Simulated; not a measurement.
Born–Oppenheimer molecular dynamics of BH₅O₂Si (9 atoms, charge 0, multiplicity 1). It starts at the highest image of a converged band. Of that band: Neighbouring images differ by up to 2.9 eV, so the band resolves the path poorly. A vibrational analysis at the climbing image gives one clearly imaginary mode, 1568i cm⁻¹: a first-order saddle point.

Level of theory: UKS CAM-B3LYP-D4/6-31G.

```
ensemble                      : NVE (velocity Verlet)
time step                     : 0.5 fs
steps asked                   : 131
starting velocities drawn for : 100 K
seed                          : 9516
```

Frames 1 fs apart, positions in Å.

Velocities at 50.0 fs (Å/ps):

```
O 3.67 -0.31 -3.10
B -5.88 8.65 8.13
O -1.20 -16.78 -2.15
Si 1.04 6.37 0.89
H -3.19 -6.94 -4.52
H -2.51 3.87 -1.12
H 52.07 2.63 -35.56
H 52.68 7.13 -14.77
H -104.20 -5.83 27.48
```

```xyz
9
Properties=species:S:1:pos:R:3 time_fs=50.0 energy_less_start_eV=-1.307 T=1546
O -2.077 -0.582 0.292
B -0.954 0.219 0.408
O 0.158 -0.306 -0.116
Si 1.767 -0.217 -0.629
H -2.870 -0.152 0.692
H -1.031 1.285 0.958
H 1.532 0.896 -1.486
H 2.150 0.481 0.588
H 2.458 -1.852 -1.233
9
Properties=species:S:1:pos:R:3 time_fs=51.0 energy_less_start_eV=-1.643 T=1915
O -2.074 -0.582 0.289
B -0.960 0.227 0.416
O 0.157 -0.323 -0.118
Si 1.768 -0.211 -0.628
H -2.872 -0.161 0.686
H -1.032 1.289 0.956
H 1.588 0.902 -1.530
H 2.211 0.487 0.577
H 2.349 -1.844 -1.201
9
Properties=species:S:1:pos:R:3 time_fs=52.0 energy_less_start_eV=-2.015 T=2325
O -2.071 -0.581 0.286
B -0.966 0.234 0.423
O 0.155 -0.340 -0.120
Si 1.769 -0.206 -0.627
H -2.872 -0.176 0.677
H -1.033 1.294 0.955
H 1.649 0.912 -1.589
H 2.285 0.491 0.572
H 2.233 -1.809 -1.159
9
Properties=species:S:1:pos:R:3 time_fs=53.0 energy_less_start_eV=-2.330 T=2670
O -2.069 -0.580 0.284
B -0.970 0.239 0.430
O 0.152 -0.356 -0.122
Si 1.769 -0.202 -0.626
H -2.872 -0.195 0.666
H -1.031 1.300 0.954
H 1.716 0.920 -1.655
H 2.370 0.492 0.570
H 2.114 -1.748 -1.109
9
Properties=species:S:1:pos:R:3 time_fs=54.0 energy_less_start_eV=-2.480 T=2834
O -2.067 -0.579 0.282
B -0.974 0.243 0.435
O 0.149 -0.373 -0.123
Si 1.770 -0.197 -0.626
H -2.876 -0.216 0.655
H -1.028 1.309 0.954
H 1.787 0.923 -1.724
H 2.462 0.486 0.566
H 1.996 -1.667 -1.054
9
Properties=species:S:1:pos:R:3 time_fs=55.0 energy_less_start_eV=-2.364 T=2705
O -2.065 -0.577 0.281
B -0.976 0.245 0.439
O 0.145 -0.388 -0.124
Si 1.770 -0.192 -0.625
H -2.886 -0.237 0.646
H -1.024 1.319 0.954
H 1.860 0.916 -1.788
H 2.558 0.474 0.558
H 1.884 -1.576 -0.997
9
Properties=species:S:1:pos:R:3 time_fs=56.0 energy_less_start_eV=-1.972 T=2275
O -2.063 -0.575 0.280
B -0.978 0.246 0.442
O 0.140 -0.402 -0.124
Si 1.770 -0.187 -0.624
H -2.903 -0.259 0.638
H -1.018 1.329 0.955
H 1.934 0.897 -1.845
H 2.651 0.455 0.543
H 1.783 -1.494 -0.945
9
Properties=species:S:1:pos:R:3 time_fs=57.0 energy_less_start_eV=-1.530 T=1794
O -2.062 -0.572 0.278
B -0.977 0.244 0.444
O 0.135 -0.415 -0.123
Si 1.771 -0.179 -0.623
H -2.923 -0.281 0.630
H -1.011 1.338 0.955
H 2.006 0.865 -1.891
H 2.740 0.427 0.518
H 1.697 -1.445 -0.904
9
Properties=species:S:1:pos:R:3 time_fs=58.0 energy_less_start_eV=-1.363 T=1609
O -2.062 -0.570 0.278
B -0.976 0.242 0.445
O 0.129 -0.426 -0.122
Si 1.771 -0.170 -0.622
H -2.942 -0.304 0.622
H -1.003 1.343 0.954
H 2.073 0.821 -1.923
H 2.819 0.391 0.484
H 1.625 -1.444 -0.878
9
Properties=species:S:1:pos:R:3 time_fs=59.0 energy_less_start_eV=-1.446 T=1695
O -2.062 -0.567 0.278
B -0.974 0.238 0.444
O 0.122 -0.436 -0.120
Si 1.772 -0.159 -0.621
H -2.956 -0.327 0.611
H -0.993 1.344 0.951
H 2.135 0.767 -1.941
H 2.888 0.348 0.441
H 1.567 -1.492 -0.867
9
Properties=species:S:1:pos:R:3 time_fs=60.0 energy_less_start_eV=-1.512 T=1766
O -2.063 -0.563 0.278
B -0.970 0.234 0.443
O 0.114 -0.444 -0.117
Si 1.773 -0.147 -0.620
H -2.964 -0.351 0.599
H -0.981 1.339 0.946
H 2.189 0.703 -1.944
H 2.943 0.300 0.390
H 1.527 -1.569 -0.867
9
Properties=species:S:1:pos:R:3 time_fs=61.0 energy_less_start_eV=-1.440 T=1688
O -2.066 -0.560 0.278
B -0.967 0.229 0.441
O 0.106 -0.450 -0.114
Si 1.775 -0.134 -0.619
H -2.966 -0.375 0.587
H -0.968 1.331 0.940
H 2.234 0.633 -1.936
H 2.986 0.247 0.335
H 1.505 -1.655 -0.875
```

Of the whole run (66 fs, mean temperature of the second half 1582 K): The conserved energy stayed within 0.75 meV per atom of its start (net change 0.13 meV per atom), so the integration is sound. The system heated up, since it started high on the potential surface and ran downhill. A run of 0.066 ps of so small a system gives no equilibrium averages. The orbitals stay closed-shell, which can raise the energy where a bond breaks towards radicals; this wasn't checked here. Limits of this set-up: no polarisation functions.

The run took 6.6 min on 1 thread of Arm Neoverse V2, on a shared host, peak memory 0.16 GiB.
